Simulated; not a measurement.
**Nudged elastic band run: H3OSb**

The input (input.yaml):

```yaml
crystal:
  periodic: [false, false, false]
  atoms:
    - { symbol: O, position_ang: [0.37761, -0.796007, 0.871612] }
    - { symbol: Sb, position_ang: [0.02279, 0.159289, -0.858041] }
    - { symbol: H, position_ang: [0.893234, -1.594491, 0.666347] }
    - { symbol: H, position_ang: [-1.650585, 0.436651, -0.506241] }
    - { symbol: H, position_ang: [0.406951, 1.720959, -0.215076] }
basis:
  gaussian: { orbitals: def2-TZVP }
hamiltonian:
  xc: pbe
neb:
  order_check: false
  images: 7
  f_tol: 0.05
  max_iterations: 60
  initial_path: idpp
  spring: 0.5
  final_atoms:
    - { symbol: O, position_ang: [0.42325748, -0.89805627, 0.98563068] }
    - { symbol: Sb, position_ang: [-0.52981057, 0.76150794, 0.40195776] }
    - { symbol: H, position_ang: [0.80944149, -1.35655999, 0.21966096] }
    - { symbol: H, position_ang: [-1.35251828, 0.0693476, -0.96740804] }
    - { symbol: H, position_ang: [0.69962988, 1.35016172, -0.68124036] }
```

Launched with:

```bash
$ dft run input.yaml --threads 2 --pin off --max-ram 3072MiB --backend cpu --events-out ev --progress --plain --runs-dir out
```

Output, in part (warnings, iteration lines, the closing report on the highest movable image, with atoms numbered from 0):

```
NEB end point (image 0): max|allowed force component| = 5.164e-3 eV/Å (the criterion of neb.relax_end_points is 1.000e-2)
NEB end point (image 8): max|allowed force component| = 5.516e-3 eV/Å (the criterion of neb.relax_end_points is 1.000e-2)
NEB iter   1: max|band force component| = 1.679e0 eV/Å  barrier→ = 2.6797 eV  barrier← = 2.7051 eV  Δτ_max = 0.1389 Å  (272 SCF iters)
NEB iter   2: max|band force component| = 5.636e-1 eV/Å  barrier→ = 2.5887 eV  barrier← = 2.6141 eV  Δτ_max = 0.0514 Å  (220 SCF iters)
NEB iter   3: max|band force component| = 5.195e-1 eV/Å  barrier→ = 2.5830 eV  barrier← = 2.6084 eV  CI = image 4  Δτ_max = 0.0139 Å  (213 SCF iters)
NEB iter   4: max|band force component| = 9.531e-2 eV/Å  barrier→ = 2.5888 eV  barrier← = 2.6142 eV  CI = image 4  Δτ_max = 0.0053 Å  (217 SCF iters)
NEB iter   5: max|band force component| = 2.661e-2 eV/Å  barrier→ = 2.5887 eV  barrier← = 2.6141 eV  CI = image 4  Δτ_max = 0.0000 Å  (595 SCF iters)
Total energy: -8629.34852211 eV, -317.1227090051 hartree
Atom 0 at     0.645671    -1.161007     0.560013 Å, force     0.000281     0.005310    -0.023169 eV/Å
Atom 1 at    -0.306559     0.489236     0.007461 Å, force     0.004818    -0.005261    -0.010165 eV/Å
Atom 2 at     0.999220    -1.543535    -0.262795 Å, force    -0.003065    -0.000343     0.020954 eV/Å
Atom 3 at    -1.913078     0.279567    -0.349365 Å, force     0.000618     0.001137     0.006326 eV/Å
Atom 4 at     0.624746     1.862139     0.003287 Å, force    -0.002652    -0.000844     0.006054 eV/Å
Dipole moment:    -0.019695     0.100550    -0.308076 e Å
```

The run converged. Another band between the same ends (7 images) ends at a top of the same energy, where a vibrational analysis finds 1 clearly imaginary mode.

Final band (atoms are numbered from 1 in the order of the input):

```csv
image,path coordinate (Å),energy (kcal/mol),height of Sb2 over the plane of its neighbours (Å)
0,0.00,0.0,1.00
1,0.28,3.6,0.85
2,0.56,15.9,0.62
3,0.83,40.4,0.33
4,1.11,59.7,0.01
5,1.40,37.2,-0.33
6,1.70,11.7,-0.64
7,1.99,1.9,-0.85
8,2.28,-0.6,-0.97
```

Run time: 36 s on 2 threads of Arm Neoverse V2, with other jobs on the host, peak memory 0.14 GiB.
